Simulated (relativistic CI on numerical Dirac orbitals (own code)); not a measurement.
**Slater and spin-orbit integrals, Pa67+**

These numbers are calculated, not measured: Dirac-Coulomb-Breit CI, orbitals from a KLI potential per configuration, a model potential for QED, unscaled Slater integrals (own radial code, finite nucleus).

Slater integrals F^k, G^k are unscaled and averaged over j, outside the closed core [Ne]; ζ comes from projecting the Hamiltonian with its Breit term on Σ l·s of the shell.

- 3s²3p⁶3d⁶: F^2(3d,3d) = 772760, F^4(3d,3d) = 499200, ζ(3d) = 605880 cm⁻¹; <r>(3d) = 0.1322, <r^2>(3d) = 0.02023 (bohr units).
- 3s²3p⁵3d⁷: ζ(3p) = 4.8665e+06, F^2(3d,3d) = 771990, F^4(3d,3d) = 498680, F^2(3p,3d) = 670870, G^1(3p,3d) = 713280, G^3(3p,3d) = 475370, ζ(3d) = 602360 cm⁻¹; <r>(3p) = 0.1458, <r^2>(3p) = 0.02477, <r>(3d) = 0.1323, <r^2>(3d) = 0.02027 (bohr units).
- 3s²3p⁴3d⁸: F^2(3p,3p) = 661080, ζ(3p) = 4.8653e+06, F^2(3d,3d) = 771190, F^4(3d,3d) = 498130, F^2(3p,3d) = 670520, G^1(3p,3d) = 713330, G^3(3p,3d) = 475270, ζ(3d) = 598860 cm⁻¹; <r>(3p) = 0.1459, <r^2>(3p) = 0.0248, <r>(3d) = 0.1324, <r^2>(3d) = 0.02031 (bohr units).

(1) Give the Racah parameters of the d shell in 3s²3p⁶3d⁶.

Averages of the first 10 configurations, taken without configuration mixing, which lowers the lowest level and can move excited configurations by several eV; other configurations of the list can lie among them:

```
Configuration  Parity  States  Average energy above the lowest level (eV)
    3s²3p⁶3d⁶    even     210                                       313.4
    3s²3p⁵3d⁷     odd     720                                      1182.3
    3s²3p⁴3d⁸    even     675                                      2062.0
     3s3p⁶3d⁷    even     240                                      2114.3
       3p⁶3d⁸    even      45                                      3929.8
     3s3p⁵3d⁸     odd     540                                      2981.0
  3s²3p⁶3d⁵4s    even     504                                      3282.2
  3s²3p⁶3d⁵4p     odd    1512                                      3638.7
  3s²3p⁴3d⁷4s    even    3600                                      5006.2
  3s²3p⁶3d⁵4d    even    2520                                      3976.9
```

Results:

(1) B = F²/49 − 5F⁴/441 = 10111 cm⁻¹ and C = 35F⁴/441 = 39619 cm⁻¹.

Cost: the calculation behind this took 1.1 s (wall time) on one thread (processor not recorded).
